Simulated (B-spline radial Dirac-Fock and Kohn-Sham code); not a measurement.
# Ionisation of each subshell: Db⁶⁸⁺

System: Db⁶⁸⁺, [Kr] 4d1 (predicted ground configuration); nuclear rms radius 5.9599 fm (A = 268).

Input of the calculation (task.json; shells as n, l, electrons):

```json
{"items": [{
  "Z": 105,
  "q": 68,
  "cfg": [[1, 0, 2], [2, 0, 2], [2, 1, 6], [3, 0, 2], [3, 1, 6], [3, 2, 10], [4, 0, 2], [4, 1, 6], [4, 2, 1]],
  "A": 268,
  "rrms": 5.9599,
  "do": ["binding"]
}]}
```

Run with: `python xray_run.py task.json out`

Level of theory: Dirac-Fock ΔSCF + Breit + QED; a radial finite-basis atomic code. No correlation. Energies are counted from the vacuum level.

All terms are in eV, carry their sign (relaxation lowers the binding energy) and add up to the binding energy; ⟨r⟩ is the mean radius of the orbital in the initial state.

```
  subshell  −ε (Koopmans)  relaxation    Gaunt  retardation      QED  binding energy  ⟨r⟩ (bohr)
    K (1s)       166395.6      -74.72  -861.05        84.80  -414.43        165130.2       0.011
   L1 (2s)        36474.4      -28.57  -115.92         9.82   -75.46         36264.3       0.045
L2 (2p1/2)        35476.8      -35.10  -188.61        14.98   -11.86         35256.2       0.036
L3 (2p3/2)        27884.6      -26.41  -109.97        27.92   -11.07         27765.1       0.048
   M1 (3s)        12702.0       -6.77   -27.00         2.63   -18.01         12652.8       0.118
M2 (3p1/2)        12254.7       -8.00   -41.99         2.86    -3.43         12204.1       0.110
M3 (3p3/2)        10370.1       -5.69   -24.47         6.46    -3.39         10343.0       0.130
M4 (3d3/2)         9705.2       -7.84   -18.64         1.90     0.99          9681.6       0.111
M5 (3d5/2)         9356.6       -6.98   -13.56         2.09     0.20          9338.3       0.117
   N1 (4s)         6043.1       -0.94    -9.32         1.06    -6.01          6027.8       0.237
N2 (4p1/2)         5826.1       -1.13   -13.89         1.06    -1.10          5811.1       0.232
N3 (4p3/2)         5184.2       -0.80    -8.26         2.40    -1.18          5176.4       0.261
 N4,5 (4d)         4830.2       -0.88    -4.99         0.92     0.13          4825.4       0.255
```

For the deepest level, K (1s), the Breit terms make up -0.470 % of the binding energy, QED -0.251 % and orbital relaxation -0.045 %.

Going to the tabulated ground configuration of the next ion removes an electron from N4,5 (4d), computed at 4825.4 eV. NIST lists 4900 ± 50 eV as the ionisation energy of this species (theoretical), +74.60 eV from the computed value. Where a p, d or f shell is open in either ion the computed value averages over both j values and all terms, while the table refers to the lowest levels; that difference holds spin-orbit splitting (largest in heavy or highly charged ions), term energies where several electrons share open shells, and correlation, and it can reach 10 % or more.
